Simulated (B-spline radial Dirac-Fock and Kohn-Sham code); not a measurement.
## X-ray lines that fill the M3 vacancy in Ra²⁺

System: Ra²⁺ in the configuration 1s2 2s2 2p6 3s2 3p6 3d10 4s2 4p6 4d10 4f14 5s2 5p6 5d10 6s2 6p6, inside a Watson sphere of charge -2 and radius 2.2 Å (a model of the Madelung potential; inside it an electron's potential energy is raised by 13.1 eV).

The run's input, task.json:

```json
{"items": [{
  "Z": 88,
  "q": 2,
  "cfg": [[1, 0, 2], [2, 0, 2], [2, 1, 6], [3, 0, 2], [3, 1, 6], [3, 2, 10], [4, 0, 2], [4, 1, 6], [4, 2, 10], [4, 3, 14], [5, 0, 2], [5, 1, 6], [5, 2, 10], [6, 0, 2], [6, 1, 6]],
  "A": 226,
  "rrms": 5.7211,
  "watson": [-2, 2.2],
  "do": ["binding", "quiet", "decay"],
  "holes": ["K", "L1", "L2", "L3", "M1", "M2", "M3", "M4", "M5", "N1", "N2", "N3", "N4", "N5", "N6", "N7"]
}]}
```

Command: `python xray_run.py task.json out`

These are calculated numbers from an atomic code on a B-spline grid; the model is independent-particle rates on relativistic LDA orbitals of the hole state (multipoles up to L = 3, Coulomb Auger matrix elements, transition energies from Dirac-Fock).

| line | multipole | energy (eV) | width (meV) | share (%) |
| --- | --- | --- | --- | --- |
| M3-M4 | E1 | 541.3 | 0.147 | 0.140 |
| M3-M5 | E1 | 683.9 | 2.84 | 2.70 |
| M3-N1 | E1 | 2576.3 | 15.9 | 15.1 |
| M3-N2 | E2 | 2727.4 | 0.0506 | 0.0481 |
| M3-N3 | E2 | 2906.7 | 0.0425 | 0.0404 |
| M3-N4 | E1 | 3150.3 | 7.84 | 7.45 |
| Mγ | E1 | 3183.6 | 59.6 | 56.6 |
| M3-N6 | E2 | 3504.7 | 0.128 | 0.121 |
| M3-N7 | E2 | 3512.6 | 0.757 | 0.720 |
| M3-O1 | E1 | 3534.4 | 3.87 | 3.68 |
| M3-O4 | E1 | 3719.4 | 1.52 | 1.45 |
| M3-O5 | E1 | 3725.0 | 11.7 | 11.2 |
| M3-P1 | E1 | 3757.7 | 0.760 | 0.722 |

The listed lines hold 100.0 % of the radiative rate. The radiative width is 0.105 eV in the length form and 0.104 eV in the velocity form; the two differ because the transition energies are not eigenvalue differences of the potential that gave the orbitals.
